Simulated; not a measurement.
Reactions of CH₇BClNSi (`N[SiH2]CBCl`).

Isolated molecules relaxed with PBE0-D4/def2-TZVP; ΔE leaves out vibrations. CCSD(T)/CBS adds triple-zeta CCSD(T) − MP2 to the extrapolated MP2 energy (def2 sets, frozen cores). This one scheme is used for every species. Functionals use def2-TZVPP. For Se outer-core shells are correlated without core-valence functions, which leaves a few kJ/mol of doubt a bond. Scalar relativity is left out up to krypton. One conformer a species, not always the lowest.

```tsv
reaction	r2SCAN-D4 (kcal/mol)	HF/CBS(def2) (kcal/mol)	PBE-D4 (kcal/mol)	CCSD(T)/CBS(def2) (kcal/mol)
`N[SiH2]CBCl` + CH₃OH → `COBCl` + `C[SiH2]N`	-28.9	-32.2	-27.6	-28.4
`N[SiH2]CBCl` + `N[SiH](N)F` → `N[SiH2]N[SiH](N)F` + `CBCl`	-13.5	-15.5	-12.5	-13.8
`N[SiH2]CBCl` + H₂O → `OBCl` + `C[SiH2]N`	-28.7	-32.5	-27.4	-27.1
`N[SiH2]CBCl` + `C[SeH]` → `C[Se]BCl` + `C[SiH2]N`	-13.7	-11.1	-14.0	-13.7
```

Largest T1 diagnostic: 0.012, for `COBCl`.

Wall times of runs on species here: PBE0-D4/def2-TZVP vibrational analysis (9 runs), 0.8 s to 1.8 min each. They ran on 2 to 4 threads of Arm Neoverse V1 (where recorded). Some shared hosts; development build.
